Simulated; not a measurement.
Reactions of C2H8OSeSi, SMILES `CO[SiH2][Se]C`.

Program: an electronic-structure code. Geometries: PBE0-D4/def2-TZVP. ΔE: electronic, gas phase. CCSD(T)/CBS is the MP2 limit (def2-TZVPP, def2-QZVPP) plus CCSD(T) − MP2 in def2-TZVPP, frozen cores. This one scheme is used for every species. Functionals use def2-TZVPP. For As, Se outer-core shells are correlated without core-valence functions, which leaves a few kJ/mol of doubt a bond. Scalar relativity is left out up to krypton. Each species was taken in one conformer, which may not be the lowest.

```csv
reaction,HF/CBS(def2) (kJ/mol),PBE0-D4 (kJ/mol),PBE-D4 (kJ/mol)
`CO[SiH2][Se]C` + H₂ → `C[Se][SiH3]` + CH₃OH,64,72,74
`CO[SiH2][Se]C` + `N[SiH2]F` → `CO[SiH2]N[SiH2]F` + `C[SeH]`,-18,6,10
`CO[SiH2][Se]C` → `C[SeH]` + `CO[SiH]`,233,258,244
`CO[SiH2][Se]C` + HCl → `C[Se][SiH2]Cl` + CH₃OH,-1,-8,-8
`CO[SiH2][Se]C` + arsine → `C[Se][AsH2]` + `CO[SiH3]`,25,38,37
`CO[SiH2][Se]C` + `[SiH3]S` → `CO[SiH2]S[SiH3]` + `C[SeH]`,-7,-7,-6
`CO[SiH2][Se]C` + H₂ → `CO[SiH2][SeH]` + CH₄,-95,-69,-64
`CO[SiH2][Se]C` + CH₄ → dimethyl selenide + `CO[SiH3]`,106,124,124
```

(1) Give the CCSD(T)/CBS values in the same order. (Estimate.)

Largest T1 diagnostic: 0.015, for `CO[SiH]`.

Answers

(1) The program gave: 80, 0, 251, -1, 39, -5, -68, 121 kJ/mol.

Wall-clock times of runs on species here: PBE0-D4/def2-TZVP vibrational analysis (16 runs), 0.15 s to 4 min each. They ran on 2 to 4 threads of Arm Neoverse V1 or Intel Xeon Platinum 8488C (where recorded). Some shared hosts; development build.
